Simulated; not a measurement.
`CO[SiH2]N[SiH2]Cl` + `[SiH3][CH2][GaH2]` → `[SiH3][SiH2]N[SiH2]Cl` + `CO[CH2][GaH2]`  (redistribution)

Program: an electronic-structure code. Geometries: PBE0-D4/def2-TZVP. ΔE: electronic, gas phase. CCSD(T)/CBS is the MP2 limit (def2-TZVPP, def2-QZVPP) plus CCSD(T) − MP2 in def2-TZVPP, frozen cores. DFT in def2-TZVPP. B3LYP here is the variant with VWN-RPA as its local correlation; programs differ in this. For Ga outer-core shells are correlated without core-valence functions, which leaves a few kJ/mol of doubt a bond. Scalar relativity is left out up to krypton. Each species was taken in one conformer, which may not be the lowest.

| level | ΔE (kJ/mol) | difference from CCSD(T)/CBS |
| --- | --- | --- |
| PBE-D4 | 196.4 | -29.6 |
| PBE0-D4 | 206.6 | -19.4 |
| B3LYP-D4 | 215.1 | -10.9 |
| ωB97M-V | 224.4 | -1.6 |
| PBE | 195.9 | -30.1 |
| r2SCAN | 218.3 | -7.7 |
| PBE0 | 206.2 | -19.8 |
| B3LYP | 214.5 | -11.5 |
| HF/def2-TZVPP | 233.9 | 7.9 |
| MP2/def2-TZVPP | 236.8 | 10.8 |
| SCS-MP2/def2-TZVPP | 232.1 | 6.1 |
| CCSD(T)/def2-TZVPP | 222.1 | -3.9 |
| HF/def2-QZVPP | 235.7 | 9.7 |
| MP2/def2-QZVPP | 239.7 | 13.7 |
| HF/CBS(def2) | 236.0 | 10.0 |
| CCSD/CBS(def2) | 227.8 | 1.8 |
| CCSD(T)/CBS | 226.0 | 0 |

Largest T1 diagnostic among the species: 0.012.

From PBE to PBE0 (25 % exact exchange), in def2-TZVPP and without D4, ΔE moves by +10.3 kJ/mol.

CCSD(T)/CBS has its own doubt, a few kJ/mol and more with outer-core shells, so smaller differences from it don't rank the levels.

Wall-clock times of runs on species here (10 to 14 atoms): PBE-D4/def2-TZVPP single point (4 runs), 2.2 to 5.5 s each on 2 to 4 threads, plus one NVIDIA H100 GPU for one of the runs; PBE0-D4/def2-TZVP vibrational analysis (3 runs), 2.3 to 6.3 min each on 2 to 4 threads. They ran on AMD EPYC 7R13 or Arm Neoverse V1 (where recorded). Some hosts and some GPUs were shared, so the times are rough. The program was a development build.
